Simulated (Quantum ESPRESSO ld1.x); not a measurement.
Results of a calculation; reference values are marked as such.
Q: The aim is the astatine ion At3+ in [Hg] 6p2. What will ld1.x (Quantum ESPRESSO 7.5) do with this input?

```
 &input
    zed=85.0,
    iswitch=1,
    rel=2,
    dft='PBESOL',
    config='[Hg] 6p2',
    cau_fact=60.84,
    prefix='ld1',
    max_out_wfc=37,
    file_charge='ld1.rho',
 /
```

A: Crashed. The program stops in dirsol with "no classical turning point found": with c below Z the Dirac equation of a point nucleus has no 1s solution.

Output (excerpt):

```
     Program LD1 v.7.5 starts

 %%%%%%%%%%%%%%%%%%%%%%%%%%%%%%%%%%%%%%%%%%%%%%%%%%%%%%%%%%%%%%%%%%%%%%%%%%%%%%
     Error in routine dirsol (1):
     no classical turning point found
 %%%%%%%%%%%%%%%%%%%%%%%%%%%%%%%%%%%%%%%%%%%%%%%%%%%%%%%%%%%%%%%%%%%%%%%%%%%%%%

     stopping ...
```

Run on one thread of a shared host, so times are rough (Intel(R) Xeon(R) Processor @ 2.60GHz): 0.19 s of CPU time, 1 s wall, peak memory 28 MiB.
